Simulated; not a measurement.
Reactions of `[CH3][GeH2][SiH2]Cl`.

Gas-phase electronic energies from the program, PBE0-D4/def2-TZVP geometries. CCSD(T)/CBS adds triple-zeta CCSD(T) − MP2 to the extrapolated MP2 energy (def2 sets, frozen cores). This one scheme is used for every species. DFT in def2-TZVPP. For Br, Ge, Se outer-core shells are correlated without core-valence functions, which leaves a few kJ/mol of doubt a bond. Scalar relativity is left out up to krypton. Each species was taken in one conformer, which may not be the lowest.

| reaction | MP2/CBS(def2) (kJ/mol) | B2PLYP (kJ/mol) |
| --- | --- | --- |
| `[CH3][GeH2][SiH2]Cl` + CH₃SH → `C[S][GeH2][CH3]` + `[SiH3]Cl` | -40 | -35 |
| `[CH3][GeH2][SiH2]Cl` → `C[SiH](Cl)[GeH3]` | -19 | -19 |
| `[CH3][GeH2][SiH2]Cl` → `[CH3][GeH3]` + `[SiH]Cl` | 227 | 200 |
| `[CH3][GeH2][SiH2]Cl` → `[CH3][GeH]([SiH3])[Cl]` | 13 | 8 |
| `[CH3][GeH2][SiH2]Cl` + `C[SiH2]O` → `C[SiH2][O][GeH2][CH3]` + `[SiH3]Cl` | -32 | -35 |
| `[CH3][GeH2][SiH2]Cl` + `O=C(O)C(F)(F)F` → `[CH3][GeH2][C](=O)O` + `FC(F)(F)[SiH2]Cl` | 13 | 12 |
| `[CH3][GeH2][SiH2]Cl` + `FCCCl` → `[CH3][GeH2][Cl]` + `FCC[SiH2]Cl` | -135 | -130 |
| `[CH3][GeH2][SiH2]Cl` + `B[SeH]` → `B[Se][SiH2]Cl` + `[CH3][GeH3]` | -51 | -42 |
| `[CH3][GeH2][SiH2]Cl` + HBr → `Cl[SiH2]Br` + `[CH3][GeH3]` | -86 | -81 |
| `[CH3][GeH2][SiH2]Cl` → `C[SiH2]Cl` + `[GeH2]` | 180 | 153 |

**Question.** Give the CCSD(T)/CBS values in the same order. (Best estimate.)

**Answer.** The program gave: -33, -19, 211, 12, -30, 15, -127, -43, -79, 166 kJ/mol.

Largest T1 diagnostic: 0.014, for `[CH3][GeH2][C](=O)O`.

Wall-clock times of runs on species here (2 to 15 atoms): PBE0-D4/def2-TZVPP single point (22 runs), 0.35 to 6 s each on 2 to 4 threads, plus one NVIDIA H100 GPU for one of the runs; PBE0-D4/def2-TZVP vibrational analysis (16 runs), 3 s to 3.5 min each on 2 to 4 threads. They ran on various AMD EPYC, Arm Neoverse and Intel Xeon processors (where recorded). Some hosts and some GPUs were shared, and the program was a development build.
